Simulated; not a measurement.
Reactions of CH7ClOSi2 (`CO[SiH]([SiH3])Cl`).

Computed with an electronic-structure code on PBE0-D4/def2-TZVP structures; ΔE is electronic, products minus reactants. CCSD(T)/CBS is the MP2 limit (def2-TZVPP, def2-QZVPP) plus CCSD(T) − MP2 in def2-TZVPP, frozen cores. This one scheme is used for every species, atoms too. Functionals use def2-TZVPP. Open shells (•) are unrestricted, without spin–orbit coupling. Spin–orbit coupling would lower the free atoms: a little for C, Cl, O, Si. One conformer a species, not always the lowest.

| reaction | PBE0-D4 (kJ/mol) | r2SCAN-D4 (kJ/mol) | B2PLYP (kJ/mol) | CCSD(T)/CBS(def2) (kJ/mol) |
| --- | --- | --- | --- | --- |
| `CO[SiH]([SiH3])Cl` + `O[SiH3]` → `CO[SiH](Cl)O[SiH3]` + SiH₄ | -123 | -136 | -143 | -140 |
| `CO[SiH]([SiH3])Cl` → `CO[SiH3]` + `[SiH]Cl` | 229 | 232 | 201 | 212 |
| `CO[SiH]([SiH3])Cl` → C• + Cl• + 7 H• + O• + 2 Si• | 4045 | 4078 | 4014 | 4081 |
| `CO[SiH]([SiH3])Cl` → Cl• + `CO[SiH][SiH3]`• | 466 | 465 | 459 | 480 |
| `CO[SiH]([SiH3])Cl` + H₂O → `CO[SiH](O)[SiH3]` + HCl | 11 | 6 | 2 | 8 |
| `CO[SiH]([SiH3])Cl` + H–F → `F[SiH]([SiH3])Cl` + CH₃OH | -30 | -34 | -35 | -28 |
| `CO[SiH]([SiH3])Cl` → `[SiH3]CO[SiH2]Cl` | 24 | 20 | 13 | 15 |
| `CO[SiH]([SiH3])Cl` + `BN(C)[SiH3]` → `BN(C)[SiH2][SiH3]` + `CO[SiH2]Cl` | -4 | -4 | -2 | -4 |
| `CO[SiH]([SiH3])Cl` + H–F → `CO[SiH](F)[SiH3]` + HCl | -30 | -38 | -43 | -35 |
| `CO[SiH]([SiH3])Cl` + H₂ → `CO[SiH2]Cl` + SiH₄ | -15 | -18 | -32 | -23 |

Largest T1 diagnostic: 0.015, for `CO[SiH][SiH3]`•.

Wall-clock times of runs on species here (2 to 15 atoms): CCSD(T)/def2-QZVPP single point (7 runs), 0.15 to 87 s each on 2 threads; PBE0-D4/def2-TZVP vibrational analysis (17 runs), 0.15 s to 4.5 min each on 2 to 4 threads, plus one NVIDIA H100 GPU for one of the runs. They ran on various AMD EPYC and Arm Neoverse processors (where recorded). Some hosts and some GPUs were shared, and the program was a development build.
